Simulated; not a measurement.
A set of 12 reactions (ligand exchange), with CCSD(T)/CBS values in kJ/mol:

```csv
reaction,ΔE
`O[SiH](F)[S][GeH3]` + `O[AsH2]` → `O[AsH][GeH3]` + `O[SiH](F)S`,17.9
`[CH3][Zn][F]` + `S[Si](Cl)(Cl)Cl` → `[CH3][Zn][S][Si](Cl)(Cl)Cl` + H–F,-45.2
`N[SiH2][SiH](O)F` + `N[SiH](N)F` → `N[SiH2]N[SiH](N)F` + `O[SiH2]F`,-92.7
`C[N]([GeH3])BF` + `O=CO` → `O=C[O][GeH3]` + `CNBF`,-30.8
`C#C/C=C\[SiH3]` + `C=C[SiH2]O` → `C=C[SiH2]O[SiH3]` + `C#CC=C`,-107.4
`C=C[SiH2]N[SiH](Cl)Cl` + HI → `Cl[SiH](Cl)I` + `C=C[SiH2]N`,0.1
`CCNBN` + `NC=O` → `NBNC=O` + `CCN`,16.3
`O[SiH2]SBF` + `[NH2][GeH2][OH]` → `[NH2][GeH2][O]BF` + `O[SiH2]S`,-89.6
`CBN` + `O=C(O)O` → `CBOC(=O)O` + NH₃,21.5
`CO[Si](N)([SiH3])Cl` + `N[SiH2][SiH2]Cl` → `[SiH3]N[SiH2][SiH2]Cl` + `CO[SiH](N)Cl`,-55.8
`[SiH3]N[SiH2][SiH2]Cl` + `O[SiH](O)[SiH3]` → `O[SiH]([SiH3])O[SiH3]` + `N[SiH2][SiH2]Cl`,-47.4
`NBN` + `[CH3][AlH][OH]` → `[CH3][AlH][O]BN` + NH₃,-28.2
```

Computed with an electronic-structure code on PBE0-D4/def2-TZVP structures; ΔE is electronic, products minus reactants. CCSD(T)/CBS is the MP2 limit (def2-TZVPP, def2-QZVPP) plus CCSD(T) − MP2 in def2-TZVPP, frozen cores. This one scheme is used for every species. Functionals use def2-TZVPP. B3LYP here is the variant with VWN-RPA as its local correlation; programs differ in this. def2 core potentials past Kr. For As, Ge, I outer-core shells are correlated without core-valence functions, which leaves a few kJ/mol of doubt a bond. Scalar relativity is left out up to krypton. One conformer a species, not always the lowest. Close contacts that the SMILES don't draw, and that count in the energies: Cl···Zn 2.90 Å in `[CH3][Zn][S][Si](Cl)(Cl)Cl`.

Q: Give the mean, mean absolute and largest difference (level minus CCSD(T)/CBS, kJ/mol) for: r2SCAN-D4, PBE0-D4, ωB97M-V, B2PLYP, PBE, PBE0, B3LYP, HF/def2-TZVPP, SCS-MP2/def2-TZVPP, CCSD(T)/def2-TZVPP, HF/def2-QZVPP, SCS-MP2/def2-QZVPP, MP2/CBS(def2), CCSD/CBS(def2). (An estimate is asked.)

A: Computed: 
| level | mean | mean absolute | largest |
| --- | --- | --- | --- |
| r2SCAN-D4 | 2.5 | 4.0 | 8.2 |
| PBE0-D4 | 4.4 | 6.0 | 15.1 |
| ωB97M-V | 1.0 | 2.9 | 6.2 |
| B2PLYP | 0.0 | 4.0 | 16.9 |
| PBE | 7.1 | 12.1 | 27.2 |
| PBE0 | 4.2 | 7.7 | 18.0 |
| B3LYP | 0.9 | 7.7 | 26.5 |
| HF/def2-TZVPP | -7.2 | 11.3 | -23.9 |
| SCS-MP2/def2-TZVPP | -1.2 | 4.1 | -9.6 |
| CCSD(T)/def2-TZVPP | 0.7 | 2.2 | 10.1 |
| HF/def2-QZVPP | -7.6 | 12.6 | -26.2 |
| SCS-MP2/def2-QZVPP | -1.6 | 3.6 | -9.5 |
| MP2/CBS(def2) | -1.1 | 3.8 | -8.4 |
| CCSD/CBS(def2) | -0.9 | 1.6 | 4.3 |

The largest T1 diagnostic in the set is 0.016, for `O=CO` (customary mark 0.02).

CCSD(T)/CBS is a level of theory with its own doubt, and the functionals carry their triple-zeta basis error, so these figures describe this set and don't rank the functionals.

Wall-clock times of runs on species here (2 to 14 atoms): PBE0-D4/def2-TZVPP single point (45 runs), 0.15 to 10 s each on 2 to 4 threads, plus one NVIDIA H100 GPU for 4 of the runs; wB97M-V/def2-TZVPP single point (45 runs), 0.55 to 27 s each on 2 to 4 threads, plus one NVIDIA H100 GPU for 4 of the runs; MP2/def2-QZVPP single point (36 runs), 3.5 to 62 s each on 2 to 4 threads, plus one NVIDIA H100 GPU for 4 of the runs; PBE0-D4/def2-TZVP vibrational analysis (36 runs), 1.2 s to 5.3 min each on 2 to 4 threads, plus one NVIDIA H100 GPU for 3 of the runs. They ran on various AMD EPYC, Arm Neoverse and Intel Xeon processors (where recorded). Some hosts and some GPUs were shared, so the times are rough. The program was a development build.
